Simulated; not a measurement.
Reaction (formal exchange of groups at a B–C bond): `C=CB(N)CF` + SiH₄ → `C=CB(N)[SiH3]` + fluoromethane

Isolated molecules relaxed with PBE0-D4/def2-TZVP; ΔE leaves out vibrations. CCSD(T)/CBS is the MP2 limit (def2-TZVPP, def2-QZVPP) plus CCSD(T) − MP2 in def2-TZVPP, frozen cores. This one scheme is used for every species. DFT in def2-TZVPP. B3LYP here is the variant with VWN-RPA as its local correlation; programs differ in this. Each species was taken in one conformer, which may not be the lowest.

(1) Is it downhill or uphill in electronic energy at CCSD(T)/CBS, and by how much? (Best estimate.)

(2) What do these levels give: PBE-D4, r2SCAN-D4, B3LYP-D4, ωB97X-V, PBE0, B3LYP, MP2/def2-TZVPP, SCS-MP2/def2-TZVPP, CCSD(T)/def2-TZVPP, MP2/def2-QZVPP, SCS-MP2/def2-QZVPP, HF/CBS(def2)? (Best estimate.)

Largest T1 diagnostic among the species: 0.013.

Results:

(1) The calculation gave: Uphill: ΔE = +0.10 eV.

(2) Computed: PBE-D4 0.03, r2SCAN-D4 0.10, B3LYP-D4 0.11, ωB97X-V 0.14, PBE0 0.07, B3LYP 0.13, MP2/def2-TZVPP 0.12, SCS-MP2/def2-TZVPP 0.14, CCSD(T)/def2-TZVPP 0.11, MP2/def2-QZVPP 0.12, SCS-MP2/def2-QZVPP 0.13, HF/CBS(def2) 0.22 eV.

In def2-TZVPP, CCSD(T) changes the Hartree–Fock value by −0.11 eV (the triples alone add −0.02 eV) and MP2 changes it by −0.10 eV.

Wall times of runs on species here (5 to 13 atoms): PBE-D4/def2-TZVPP single point (4 runs), 0.6 to 3 s each; CCSD(T)/def2-TZVPP single point (4 runs), 1 s to 5.8 min each. They ran on 2 to 4 threads of Arm Neoverse V1 or Intel Xeon Platinum 8375C (where recorded). Some hosts were shared with other jobs. The program was a development build.
